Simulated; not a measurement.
The rubidium ion Rb3+, configuration [Ar] 3d10 4s1 4p5 (not the ground configuration). Method: scalar-relativistic Kohn-Sham, MS2 meta-GGA, spin-unpolarised, spherical densities, finite nucleus; meta-GGA in the generalised Kohn-Sham scheme; Fermi nuclear charge, rms radius 4.2036 fm; computed with a radial shooting solver on a logarithmic mesh with Libxc functionals.

Unscreened Slater integrals over Kohn-Sham orbitals (hartree).

F0(4p,4p): 0.57534
F2(4p,4p): 0.30646
F0(4p,4s): 0.60682
G1(4p,4s): 0.41259
F0(4p,3d): 0.74133
F2(4p,3d): 0.16467
G1(4p,3d): 0.054231
G3(4p,3d): 0.051067
F0(4p,3p): 0.74210
F2(4p,3p): 0.16202
G0(4p,3p): 0.040306
G2(4p,3p): 0.047436
F0(4s,4s): 0.64528
F0(4s,3d): 0.81823
G2(4s,3d): 0.069086
F0(4s,3p): 0.81932
G1(4s,3p): 0.058564
F0(3d,3d): 1.7472
F2(3d,3d): 0.84597
F4(3d,3d): 0.53426
F0(3d,3p): 1.7358
F2(3d,3p): 0.83788
G1(3d,3p): 1.0023
G3(3d,3p): 0.62706
F0(3p,3p): 1.7435
F2(3p,3p): 0.87768

Derived for the open shells (J is the average intra-shell exchange parameter used in DFT+U). 4p: J = F2/5 = 0.06129 hartree.

Cost: the run behind this took 0.08 s of wall time on one thread (processor not recorded).
